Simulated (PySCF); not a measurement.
Job file and geometry (Å, from GFN2-xTB) of an NMR shielding run on `C=CC[SiH2][Si@](C)(Cl)Br`, C4H10BrClSi2, PySCF, GIAO PBE0/pcSseg-1 NMR shielding, non-relativistic, gas phase; density fitting, a coarse starting grid and PySCF grid level 2 are the driver's defaults:

```
$ OMP_NUM_THREADS=1 python probes_run.py task.json out

{"job": {"kind": "nmr", "xc": "PBE0", "basis": "pcSseg-1"}, "charge": 0, "multiplicity": 1}
C     -2.025047     0.730783    -1.028308
C     -2.057070    -0.304083    -0.207206
C     -1.459337    -0.324947     1.154922
Si     0.146923    -1.359370     1.180855
Si     1.657011    -0.426173    -0.319409
C      2.017157     1.435718    -0.149985
Cl     1.230042    -0.809287    -2.276713
Br     3.659582    -1.372714     0.092995
H     -2.460886     0.694627    -2.011738
H     -1.573747     1.668129    -0.742633
H     -2.522127    -1.229467    -0.521954
H     -2.166395    -0.762916     1.859503
H     -1.251790     0.692516     1.489065
H      0.689508    -1.337359     2.545124
H     -0.167705    -2.752969     0.843092
H      1.135330     2.026043    -0.382442
H      2.328394     1.686654     0.860948
H      2.811398     1.751133    -0.824432
```

Question: What does the program print?

Answer: 
```
coarse grid: 71912 points
cycle   1  E = -3770.5819781118  dE = -5.851e-01  |g| = 8.333e-01  |ddm| = 3.927e+00
cycle   2  E = -3770.5656247083  dE =  1.635e-02  |g| = 6.442e-01  |ddm| = 1.075e+00
cycle   3  E = -3770.6524568752  dE = -8.683e-02  |g| = 1.616e-01  |ddm| = 7.730e-01
cycle   4  E = -3770.6594688330  dE = -7.012e-03  |g| = 3.090e-02  |ddm| = 1.961e-01
cycle   5  E = -3770.6596107555  dE = -1.419e-04  |g| = 1.044e-02  |ddm| = 3.548e-02
cycle   6  E = -3770.6596385726  dE = -2.782e-05  |g| = 2.673e-03  |ddm| = 1.243e-02
cycle   7  E = -3770.6596401020  dE = -1.529e-06  |g| = 9.911e-04  |ddm| = 2.822e-03
final grid: 147224 points
cycle   8  E = -3770.6596852536  dE =  2.504e-07  |g| = 1.531e-03  |ddm| = 3.207e-03
cycle   9  E = -3770.6596843436  dE =  9.100e-07  |g| = 2.421e-03  |ddm| = 3.732e-03
cycle  10  E = -3770.6596858590  dE = -1.515e-06  |g| = 2.191e-04  |ddm| = 2.209e-03
cycle  11  E = -3770.6596858713  dE = -1.236e-08  |g| = 1.817e-05  |ddm| = 2.241e-04
cycle  12  E = -3770.6596858714  dE = -6.094e-11  |g| = 5.965e-06  |ddm| = 2.524e-05
converged SCF energy = -3770.6596858714

GIAO shielding tensors (ppm)
atom      isotropic    diamagn.    paramagn.     s11        s22        s33       span
  0 C       64.946     255.867    -190.921    -47.399     83.956    158.280    205.679
  1 C       43.232     259.172    -215.940    -79.564     46.916    162.345    241.909
  2 C      165.538     254.033     -88.495    149.412    158.106    189.096     39.684
  3 Si     413.627     880.787    -467.160    380.815    405.538    454.528     73.713
  4 Si     299.083     876.058    -576.975    288.261    295.666    313.322     25.061
  5 C      172.208     256.039     -83.831    158.631    167.944    190.048     31.418
  6 Cl     849.285    1149.627    -300.341    733.089    895.611    919.156    186.067
  7 Br    2440.891    3123.991    -683.101   2080.982   2480.038   2761.652    680.670
  8 H       26.417      30.016      -3.599     22.933     26.351     29.966      7.033
  9 H       26.343      33.172      -6.829     21.964     26.656     30.408      8.444
 10 H       25.570      31.729      -6.160     22.758     26.093     27.859      5.101
 11 H       29.752      29.648       0.104     25.301     27.296     36.661     11.360
 12 H       29.838      33.277      -3.439     27.667     28.044     33.802      6.135
 13 H       27.603      29.528      -1.925     23.559     26.710     32.541      8.982
 14 H       27.604      29.571      -1.967     24.110     26.431     32.272      8.162
 15 H       30.927      33.738      -2.811     26.086     29.048     37.646     11.560
 16 H       30.971      30.951       0.020     27.223     28.470     37.220      9.997
 17 H       30.416      28.743       1.672     26.491     28.557     36.200      9.709
```

Relativistic effects, spin–orbit coupling among them, are left out; they matter for Br and for the light atoms bonded to it.

Size and cost of the density-fitted run: 231 basis functions, 54 s wall time on 1 thread of an Arm Neoverse V2, shared host; peak memory 1.1 GiB.
